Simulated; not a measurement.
## Ligand exchange: C2H4O + Ge(NH2)2 → C2H5NO + GeH(NH2)

Species: C2H4O (acetaldehyde) `CC=O`, singlet; Ge(NH2)2, singlet; C2H5NO (acetamide) `CC(N)=O`, singlet; GeH(NH2), singlet. The partners trade H for NH2: C–H and Ge–NH2 bonds give way to C–NH2 and Ge–H.

Shapes, held fixed at every level: PBE0-D4/def2-TZVP. Flexible molecules stand in one conformer, not always the lowest. Programs: an electronic-structure code. The zero-point and thermal change to 298 K, harmonic and unscaled (PBE0-D4/def2-TZVP), is -1.6 kJ/mol.

```
              level                   kind  ΔH(298 K) (kJ/mol)  less CCSD(T)/def2-TZVPP
        HF/def2-SVP           Hartree–Fock                +6.5                    -23.0
B3LYP-D4/def2-TZVPP          global hybrid               +21.3                     -8.2
 PBE0-D4/def2-TZVPP          global hybrid               +14.8                    -14.7
  B2PLYP/def2-TZVPP          double hybrid               +26.1                     -3.4
       MP2/def2-SVP    perturbation theory               +13.1                    -16.4
     MP2/def2-TZVPP    perturbation theory               +33.8                     +4.3
   CCSD(T)/def2-SVP  coupled cluster or CI                +9.3                    -20.2
 CCSD(T)/def2-TZVPP  coupled cluster or CI               +29.5                      0.0
```

The highest level, CCSD(T)/def2-TZVPP, gives ΔH(298 K) = +29.5 kJ/mol; the levels span +6.5 to +33.8. The column of differences is taken from that level and isn't an error. No measured value is set beside it here. Relativity is left out for Ge unless named. Correlated rows may include outer-core shells of Ge, which these sets cover unevenly.

Run times: 24 timed runs behind this (inputs of 5 to 9 atoms) needed 0.55 to 70 s of wall time each (median 2.4 s), on 2 to 4 threads of Arm Neoverse V1 (where recorded). Of these: PBE0-D4/def2-TZVPP single point (4 runs), 0.75 to 2.2 s each; PBE0-D4/def2-TZVP vibrational analysis (4 runs), 20 to 70 s each. The times give a sense of scale, and aren't a controlled comparison. Some hosts were shared, and the program was a development build.
